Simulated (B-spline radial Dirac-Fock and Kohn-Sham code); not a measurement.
# Electron momentum distribution of Cf⁹⁰⁺: Compton profiles

System: Cf⁹⁰⁺, [He] 2s2 2p4.

These are calculated numbers from a B-spline atomic structure program; the model is the impulse approximation on configuration-average Dirac-Fock orbitals. pz is in atomic units of momentum; subshell profiles are per electron, for a selection of subshells; open shells are spread over both j values by their weights.

```csv
pz,J total,J 1s1/2,J 2s1/2,J 2p3/2
0,0.1118,0.00668,0.0235,0.0137
1.6,0.1115,0.00667,0.0234,0.0137
1.8,0.1114,0.00667,0.0233,0.0137
2,0.1113,0.00667,0.0233,0.0137
2.5,0.1111,0.00667,0.0232,0.0137
3,0.1108,0.00667,0.0230,0.0137
4,0.1100,0.00665,0.0227,0.0137
5,0.1090,0.00664,0.0222,0.0136
7,0.1064,0.00661,0.0210,0.0136
10,0.1011,0.00653,0.0187,0.0135
15,0.08942,0.00635,0.0141,0.0128
20,0.07585,0.00611,0.00964,0.0116
30,0.05007,0.00550,0.00356,0.00801
40,0.03182,0.00479,0.00120,0.00470
60,0.01434,0.00338,0.000580,0.00132
100,0.004551,0.00149,0.000391,0.000118
```

J(0) = 0.1118. The 2s1/2 subshell gives the largest part, 42 %.

Mean momentum ⟨p⟩ by subshell (a.u.): 1s1/2 127, 2s1/2 46.1, 2p1/2 59.1, 2p3/2 45.8.
